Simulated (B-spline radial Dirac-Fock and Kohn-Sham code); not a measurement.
**Subshell cross sections of Bh⁶⁺, photon energy 754 eV**

System: bohrium as Bh⁶⁺ in the configuration 1s2 2s2 2p6 3s2 3p6 3d10 4s2 4p6 4d10 4f14 5s2 5p6 5d10 5f14 6s2 6p6 6d1 (predicted ground configuration).

Method: the independent-particle Dirac-Slater model, thresholds from Dirac-Fock. Computed with a radial B-spline solver. The asymmetry parameter β is from the dipole term alone. Kinetic energies are from the vacuum level. Open shells are spread statistically over j, without multiplet splitting.

| subshell | electrons | binding (eV) | kinetic (eV) | σ (kb) | β |
| --- | --- | --- | --- | --- | --- |
| 5s | 2 | 712.4 | 41.60 | 29.7 | -0.26 |
| 5p1/2 | 2 | 611.9 | 142.1 | 26.6 | 0.58 |
| 5p3/2 | 4 | 460.1 | 293.9 | 115 | -0.05 |
| 5d3/2 | 4 | 312.4 | 441.6 | 90.2 | -0.36 |
| 5d5/2 | 6 | 290.1 | 463.9 | 160 | 0.33 |
| 5f5/2 | 6 | 117.7 | 636.3 | 217 | 0.52 |
| 5f7/2 | 8 | 113.7 | 640.3 | ? | ? |
| 6s | 2 | 180.8 | 573.2 | 8.53 | 0.38 |
| 6p1/2 | 2 | 144.4 | 609.6 | 5.37 | 0.00 |
| 6p3/2 | 4 | 113.3 | 640.7 | 24.9 | 0.42 |
| 6d3/2 | 0.4 | 73.93 | 680.1 | 1.58 | 0.04 |
| 6d5/2 | 0.6 | 71.60 | 682.4 | 2.71 | 0.69 |

Q: What are σ and β for 5f7/2?

A: σ = 288 kb, the largest of all subshells and 30 % of the total, and β = 0.60.
